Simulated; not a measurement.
Values are calculated unless marked as measured or tabulated.
Species: Br VI. Configuration: [Ne] 3s2 3p5.5 3d10 4s2 4p0.5 (fractional occupations, a model configuration). Level of theory: scalar-relativistic Kohn-Sham, r2SCAN, spin-polarised, spherical densities, finite nucleus; open shells are filled with parallel spins first; meta-GGA in the generalised Kohn-Sham scheme; Fermi nuclear charge, rms radius 4.1629 fm (a radial shooting solver on a logarithmic mesh with Libxc functionals).

X-ray form factor f0, the Fourier transform of the density (f0(0) = 30):

| sin(theta)/lambda (1/angstrom) | f0 (electrons) |
|---|---|
| 0.05 | 29.760 |
| 0.1 | 29.072 |
| 0.15 | 28.020 |
| 0.2 | 26.717 |
| 0.25 | 25.276 |
| 0.3 | 23.788 |
| 0.4 | 20.890 |
| 0.5 | 18.238 |
| 0.6 | 15.862 |
| 0.8 | 11.975 |
| 1 | 9.288 |
| 1.25 | 7.307 |
| 1.5 | 6.219 |
| 2 | 4.903 |

Cost: the run behind this took 0.23 s of wall time on one thread (processor not recorded).
